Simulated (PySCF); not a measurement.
Al(Cl)2(OH)(MeCN) (C₂H₄AlCl₂NO), SMILES CC#N.[OH][Al]([Cl])[Cl] (of its parts, which are bonded in the computed structure), neutral, multiplicity 1.

Geometry: PBE-D3(BJ)/def2-SVP. The values are those of a single conformer.

Computed with PBE-D3(BJ)/def2-SVP (PySCF).

Frequencies are harmonic and unscaled.

Computed harmonic wavenumbers and intensities:
```
mode  ν (cm⁻¹)  IR (km/mol)           moving atoms (share of kinetic energy)
----  --------  -----------  -----------------------------------------------
1           22          0.0                                           H 99 %
2           39          0.6                          Cl 56 %, C 27 %, H 11 %
3           51          4.5          O 27 %, C 24 %, Cl 22 %, H 13 %, N 11 %
4           96         77.5                                    H 85 %, N 8 %
5          135          2.2                                  Cl 65 %, N 14 %
6          181         23.6           O 30 %, N 28 %, H 17 %, C 15 %, Cl 9 %
7          185         28.3  O 23 %, C 23 %, Cl 21 %, N 14 %, Al 10 %, H 9 %
8          215          3.9   N 24 %, O 22 %, C 20 %, Cl 17 %, Al 9 %, H 9 %
9          222         18.1                   O 36 %, Cl 34 %, N 10 %, C 9 %
10         351         48.9                         Al 45 %, C 18 %, Cl 17 %
11         405          0.0                           C 45 %, N 37 %, H 17 %
12         406          4.4                           C 42 %, N 32 %, H 16 %
13         431         52.8                         Cl 40 %, Al 34 %, O 14 %
14         560        170.8                                 Al 69 %, Cl 30 %
15         610        206.0                                   H 77 %, O 16 %
16         837         85.1                           O 47 %, Al 44 %, H 9 %
17         981          4.0                           C 50 %, N 30 %, H 19 %
18         991          7.3                                   H 65 %, C 35 %
19         993          8.9                                   H 64 %, C 35 %
20        1327          4.6                                   H 75 %, C 24 %
21        1375         16.2                                           H 97 %
22        1376         15.9                                           H 97 %
23        2370         71.3                                   C 61 %, N 39 %
24        2987          3.8                                           H 97 %
25        3089          6.8                                   H 90 %, C 10 %
26        3090          6.6                                   H 90 %, C 10 %
27        3819         70.4                                           H 94 %
```
